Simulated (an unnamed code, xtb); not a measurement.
# Two isomers of C3H9GeNO

Structure X: `[NH2][Ge@@H]1[CH2]CC[O]1`, a singlet. Structure Y: `CC(=O)[N](C)[GeH3]`, a singlet. Both are isolated molecules in the gas phase, relaxed with B3LYP-D3(BJ)/def2-SVP, each in the lowest conformer that the search found.

Q: Estimate which is lower in electronic energy at CCSD(T)/def2-SVP + ΔMP2/def2-TZVPP, and by roughly how much.

A: The CCSD(T)/def2-SVP + ΔMP2/def2-TZVPP calculation puts structure X lower, by 71.2 kJ/mol.

The same difference at several levels:

```
                             level               geometry  E(Y) − E(X) (kJ/mol)  departure from the last row (kJ/mol)  job, with rough time for the two
                          GFN2-xTB               GFN2-xTB                   −38.4                                −109.6                      optimisation
                         HF/STO-3G               GFN2-xTB                  +130.3                                 +59.0               single point, 0.5 s
                r2SCAN-D4/def2-SVP               GFN2-xTB                   +34.5                                 −36.7               single point, 4.5 s
             B3LYP-D3(BJ)/def2-SVP  B3LYP-D3(BJ)/def2-SVP                   +23.4                                 −47.8                optimisation, 48 s
                       HF/def2-SVP  B3LYP-D3(BJ)/def2-SVP                   +24.0                                 −47.2           part of the CCSD(T) run
                      MP2/def2-SVP  B3LYP-D3(BJ)/def2-SVP                   +38.5                                 −32.7           part of the CCSD(T) run
                  CCSD(T)/def2-SVP  B3LYP-D3(BJ)/def2-SVP                   +27.9                                 −43.4                      single point
CCSD(T)/def2-SVP + ΔMP2/def2-TZVPP  B3LYP-D3(BJ)/def2-SVP                   +71.2                                                      single point, 98 s
```

As drawn, Y has 1 C=O, 2 C–N, 2 Ge–H in place of 1 C–Ge, 1 C–C, 1 C–O, 1 Ge–O, 2 N–H. Structure X has a 5-membered ring, Y no ring.

GFN2-xTB puts the two in the other order. The largest departure from CCSD(T)/def2-SVP + ΔMP2/def2-TZVPP is that of GFN2-xTB, 109.6 kJ/mol. The last row adds to CCSD(T) the change of the MP2 difference between the two basis sets, here +43.4 kJ/mol, a large step that makes the value less sure.

With thermal terms from frequencies at re-optimised GFN2-xTB minima (ideal gas, soft modes damped towards free rotors, one conformer each, 298.15 K, 1 atm): on the last row, ΔE + ΔZPE = +57.2, ΔH = +58.5, ΔG = +55.6 kJ/mol.

The correlated steps freeze 14 core orbitals; the filled d shell of Ge is correlated, in a basis made for valence electrons. Mirror images aren't counted in ΔG. Programs: unnamed code, xtb 6.7.1; the last row on 4 threads of Arm Neoverse V1 on a shared host.

Wall times with 15 atoms in the input: unnamed code (10 runs), 0.24 to 40 s each. They ran on 4 threads of Arm Neoverse V1. Each time covers all that its run computed. The machines were shared, so the times are rough. The unnamed code was a development build.
